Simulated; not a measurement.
`[CH3][GeH]([CH3])[CH3]`, charge 0, multiplicity 1.

Problem. Give a relaxed structure at PBE0-D4/def2-TZVP. (Estimate.)

Solution. The calculation gave: 
```xyz
14

C     0.0442   -1.5980    0.9373
Ge    0.4388    0.1762    0.2132
C    -1.0189    1.4089    0.6413
C     0.6705    0.0670   -1.7264
H     0.8521   -2.2960    0.7114
H    -0.0791   -1.5546    2.0207
H    -0.8782   -1.9871    0.5016
H     1.7480    0.7018    0.8494
H    -1.9539    1.0549    0.2024
H    -0.8104    2.4053    0.2482
H    -1.1542    1.4872    1.7213
H     1.4869   -0.6111   -1.9804
H    -0.2430   -0.3039   -2.1955
H     0.8972    1.0491   -2.1444
```
Point group C3v.
This is one stationary point; other conformers may exist.

Wall time of a run on this molecule: PBE0-D4/def2-TZVP vibrational analysis, 2.5 min. It ran on 4 threads of Intel Xeon Platinum 8488C. Shared host; development build.
